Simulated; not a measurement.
Reaction (ligand exchange at a Ge–O bond): `C[O][GeH]([OH])[F]` + CH₃OH → `C[O][GeH]([F])[O]C` + H₂O

Gas-phase electronic energies from the program, PBE0-D4/def2-TZVP geometries. CCSD(T)/CBS adds triple-zeta CCSD(T) − MP2 to the extrapolated MP2 energy (def2 sets, frozen cores). This one scheme is used for every species. DFT in def2-TZVPP. B3LYP here is the variant with VWN-RPA as its local correlation; programs differ in this. For Ge outer-core shells are correlated without core-valence functions, which leaves a few kJ/mol of doubt a bond. Scalar relativity is left out up to krypton. One conformer a species, not always the lowest.

(1) Is it downhill or uphill in electronic energy at CCSD(T)/CBS, and by how much? (An estimate is asked.)

(2) What do these levels give: PBE-D4, r2SCAN-D4, PBE0-D4, ωB97X-V, ωB97M-V, PBE0, B3LYP, HF/def2-TZVPP, MP2/def2-TZVPP, SCS-MP2/def2-TZVPP, MP2/def2-QZVPP, MP2/CBS(def2)? (Best estimate.)

Largest T1 diagnostic among the species: 0.012.

Results:

(1) The calculation gave: Nearly level: ΔE = -0.5 kcal/mol.

(2) The calculation gave: PBE-D4 0.6, r2SCAN-D4 0.5, PBE0-D4 0.6, ωB97X-V 0.5, ωB97M-V 0.5, PBE0 1.3, B3LYP 1.4, HF/def2-TZVPP 1.3, MP2/def2-TZVPP -0.4, SCS-MP2/def2-TZVPP 0.0, MP2/def2-QZVPP -0.6, MP2/CBS(def2) -0.7 kcal/mol.

In def2-TZVPP, CCSD(T) changes the Hartree–Fock value by −1.6 kcal/mol (the triples alone add −0.2 kcal/mol) and MP2 changes it by −1.8 kcal/mol. The D4 term adds −1.2 kcal/mol with B3LYP and −0.7 kcal/mol with PBE0; it sums over pairs of atoms, weighted by their polarisabilities, and B3LYP, whose exchange is more repulsive, gets the larger term.

Wall-clock times of runs on species here (3 to 13 atoms): PBE0-D4/def2-TZVPP single point (4 runs), 0.2 to 4 s each on 2 threads, plus one NVIDIA H100 GPU for one of the runs; CCSD(T)/def2-QZVPP single point (2 runs), 1.4 to 87 s each on 2 threads. The processor was AMD EPYC 7R13 (where recorded). Some hosts and some GPUs were shared with other jobs. The program was a development build.
